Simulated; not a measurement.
The thorium ion Th46+, 44 electrons, occupied as [Kr] 4d8.

All-electron calculation, scalar-relativistic Kohn-Sham, PBE, spin-polarised, spherical densities, finite nucleus; open shells are filled with parallel spins first (spin-orbit coupling, left out, can overturn this in heavy ions); Fermi nuclear charge, rms radius 5.7848 fm. Program: a radial shooting solver on a logarithmic mesh with Libxc functionals.

Energy parts (eV):
| part | energy |
|---|---|
| total | -681136.87 |
| kinetic | 799160.57 |
| electron-nucleus | -1619563.24 |
| Hartree | 149193.69 |
| exchange-correlation | -9927.89 |

Orbitals (lengths in bohr, moments of r in powers of bohr; r(max) is where P^2 peaks):
orbital  occ.  eigenvalue (eV)  <1/r>    r(max)      <r^2>
1s up       1        -112060.0  117.9  0.008453  0.0002786
1s down     1        -112060.0  117.9  0.008453  0.0002786
2s up       1        -22536.46  27.78   0.04996   0.004173
2s down     1        -22533.70  27.78   0.04996   0.004173
2p up       3        -19223.22  23.49   0.04243   0.003688
2p down     3        -19220.88  23.49   0.04243   0.003688
3s up       1        -7222.938  10.35    0.1408    0.02633
3s down     1        -7221.606  10.35    0.1408    0.02632
3p up       3        -6292.848  9.136    0.1428    0.02782
3p down     3        -6291.365  9.137    0.1428    0.02781
3d up       5        -5471.038  8.490    0.1165    0.02299
3d down     5        -5468.746  8.490    0.1165    0.02298
4s up       1        -3179.274  4.863    0.3030     0.1082
4s down     1        -3173.163  4.862    0.3030     0.1082
4p up       3        -2845.306  4.394    0.3182     0.1198
4p down     3        -2839.335  4.392    0.3182     0.1199
4d up       5        -2521.335  4.081    0.3139     0.1209
4d down     3        -2515.326  4.080    0.3139     0.1210

The highest occupied level is 4d down at -2515.3 eV. The electron density at the nucleus is 5.725e+06 e/bohr^3 (large components only). Spin moment in Bohr magnetons: 2. Summed over all electrons, <r^2> = 2.383 bohr^2, which gives a Langevin (diamagnetic) susceptibility term of -1.89 x 10^-6 cm^3/mol.

Cost: the run behind this took 0.2 s (wall time) on one thread (processor not recorded).
